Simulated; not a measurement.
B3+, configuration [He]. Method: scalar-relativistic Kohn-Sham, BLYP, spin-unpolarised, spherical densities, point nucleus; computed with a radial shooting solver on a logarithmic mesh with Libxc functionals.

Normalised radial functions P(r) = r R(r), r in bohr:

r	1s
0.0109	0.2173
0.01171	0.2325
0.01269	0.2507
0.01374	0.2701
0.01477	0.2887
0.016	0.3108
0.0172	0.3320
0.01863	0.3571
0.02018	0.3838
0.02169	0.4093
0.02349	0.4394
0.02545	0.4713
0.02735	0.5017
0.02963	0.5373
0.03209	0.5748
0.03449	0.6103
0.03736	0.6517
0.04015	0.6906
0.04349	0.7357
0.04712	0.7826
0.05063	0.8264
0.05485	0.8765
0.05942	0.9281
0.06386	0.9756
0.06917	1.0293
0.07494	1.0835
0.08053	1.1325
0.08724	1.1868
0.09375	1.2350
0.1016	1.2873
0.11	1.3377
0.1182	1.3808
0.1281	1.4255
0.1387	1.4659
0.1491	1.4980
0.1615	1.5279
0.1736	1.5491
0.188	1.5654
0.2037	1.5731
0.2189	1.5722
0.2371	1.5618
0.2569	1.5410
0.2761	1.5130
0.2991	1.4716
0.324	1.4193
0.3482	1.3634
0.3771	1.2918
0.4053	1.2197
0.4391	1.1322
0.4756	1.0385
0.5111	0.9503
0.5537	0.8497
0.5998	0.7485
0.6446	0.6587
0.6983	0.5622
0.7564	0.4711
0.8129	0.3950
0.8806	0.3183
0.9464	0.2571
1.025	0.1982
1.111	0.1488
1.193	0.1122
1.293	0.0796

1s: eigenvalue -231.91 eV, 0 radial nodes, <r> = 0.326 bohr, 90 % of the charge inside 0.586 bohr.

Time and hardware: the run behind this took 0.01 s on one thread (processor not recorded).
